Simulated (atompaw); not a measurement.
# Pseudopotential generation for osmium: PAW (atompaw), PBEsol, scalar-relativistic.

Os, PAW, made with atompaw 4.2.0.5 (PBEsol, scalar-relativistic). Core [Kr] 4d10 4f14 5s2, reference 5p6 5d6 6s2 6p0. Waves: 6s (bound): rc 2.45 bohr; 6s channel at 1.15 Ry: rc 2.45 bohr; 5p (bound): rc 1.45 bohr; 6p (bound, empty): rc 2.30 bohr; 5d (bound): rc 2.00 bohr; 5d channel at 3.9 Ry: rc 2.00 bohr. Local part: vpsmatchnc scheme with l = 3 at 0.5 Ry, radius 1.90 bohr. Core correction: smooth core density matched at 1.60 bohr. Augmentation charge: sinc compensation charge, radius 2.25 bohr; PAW radius 2.45 bohr; waves and projectors: custom polynom2 7 10 vanderbiltortho.

All-electron outer shells of the reference configuration (PBEsol, scalar-relativistic, ld1.x):

| shell | level (eV) | outermost node (bohr) | outermost maximum (bohr) |
| --- | --- | --- | --- |
| 5s | -91.60 | 0.51 | 0.91 |
| 4f | -52.02 | – | 0.40 |
| 5p | -50.86 | 0.55 | 1.03 |
| 5d | -6.29 | 0.60 | 1.36 |
| 6s | -6.19 | 1.20 | 2.48 |
| 6p | -1.23 | 1.44 | 3.51 |

Question: Is a potential produced?

Answer: No. atompaw 4.2.0.5 stopped with "atompaw: The overlap operator has at least one negative eigenvalue!": the overlap operator built from these waves and projectors is not positive definite.

Run time: the atompaw run behind this lasted 34 s of wall time on one thread (processor not recorded).
